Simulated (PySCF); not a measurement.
Ligand exchange on a metal centre used in film growth or etching (Ti CH3-H). Isolated molecules, 0 K electronic values unless said otherwise.

These are PBE-D3(BJ)/def2-TZVP // PBE-D3(BJ)/def2-SVP in PySCF 2.14.0 values and carry that method's errors. All candidates: neutral, multiplicity 1. 

dipole moment: 1.07 D
HOMO: -6.34 eV
HOMO–LUMO gap: 3.45 eV

Problem. Which member has these values?
A. [Ti(CH3)(H)3]
B. [Ti(CH3)4]
C. [Ti(H)4]
D. [Ti(CH3)3(H)]

Solution. D, [Ti(CH3)3(H)]. The others give [Ti(CH3)4]: 0.01 D, -6.14 eV, 3.49 eV; [Ti(H)4]: 0.00 D, -7.43 eV, 3.11 eV; [Ti(CH3)(H)3]: 1.34 D, -6.96 eV, 3.24 eV
